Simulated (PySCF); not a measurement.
Predicted microwave data (CAM-B3LYP/def2-SVPD in PySCF (dipole) on a GFN2-xTB geometry, gas phase) for one isomer of C4H7NO2:

| Quantity | Value |
| --- | --- |
| Rotational constants | A = 5328, B = 1709, C = 1660 MHz |
| Dipole components | \|μa\| = 0.77 D, \|μb\| = 2.18 D, \|μc\| = 1.27 D |
| Inertial defect | -86.02 u·Å² |
| κ | -0.97 |

Task: Which candidate fits, each taken in the one conformer that was computed?
A. `[H]/[N:1]=[CH:2]\[CH2:3][CH2:4][C:5](=[O:6])[OH:7]` with N1–C2–C3–C4 -117°, C2–C3–C4–C5 70°, C3–C4–C5–O6 36°, C4–C5–O7–H -179°
B. `[CH3:1][O:2][CH:3]([C:4]#[N:5])[O:6][CH3:7]` with C1–O2–C3–C4 -173°, O2–C3–O6–C7 -174°
C. `[CH2:1]=[C:2]([NH:3][CH:4]=[O:5])[O:6][CH3:7]` with C1–C2–N3–C4 0°, C2–N3–C4–O5 0°, C1–C2–O6–C7 0°
D. `[CH2:1]=[N:2][CH2:3][O:4][C:5]([CH3:6])=[O:7]` with C1–N2–C3–O4 5°, N2–C3–O4–C5 -94°, C3–O4–C5–C6 178°

Result: D. It is C=NCOC(C)=O, a near-prolate asymmetric top, point group C1. The candidates at the same level (rigid rotor, commonest isotopes):

| SMILES | A (MHz) | B (MHz) | C (MHz) | μa (D) | μb (D) | μc (D) | Δ (u·Å²) | point group | rotor |
| --- | --- | --- | --- | --- | --- | --- | --- | --- | --- |
| [H]/N=C\CCC(=O)O | 4474 | 1728 | 1573 | 1.57 | 2.63 | 0.13 | -84.15 | C1 | asymmetric top |
| C=NCOC(C)=O | 5328 | 1709 | 1660 | 0.77 | 2.18 | 1.27 | -86.02 | C1 | near-prolate asymmetric top |
| COC(C#N)OC | 3412 | 2312 | 1453 | 2.57 | 3.07 | 2.00 | -18.99 | C1 | asymmetric top |
| C=C(NC=O)OC | 7839 | 1538 | 1297 | 3.13 | 2.22 | 0.00 | -3.21 | Cs | near-prolate asymmetric top |

`COC(C#N)OC` has A 36 % too low; `C=C(NC=O)OC` has A 47 % too high; `[H]/N=C\CCC(=O)O` has A 16 % too low. No structure here is proved a minimum.

Time and hardware: 4 timed runs behind this (TDDFT CAM-B3LYP/def2-SVPD; inputs of 14 atoms) took 29 to 85 s of wall time each, on one thread of various AMD EPYC, Arm Neoverse and Intel Xeon processors. The hosts were shared, so the times are rough.
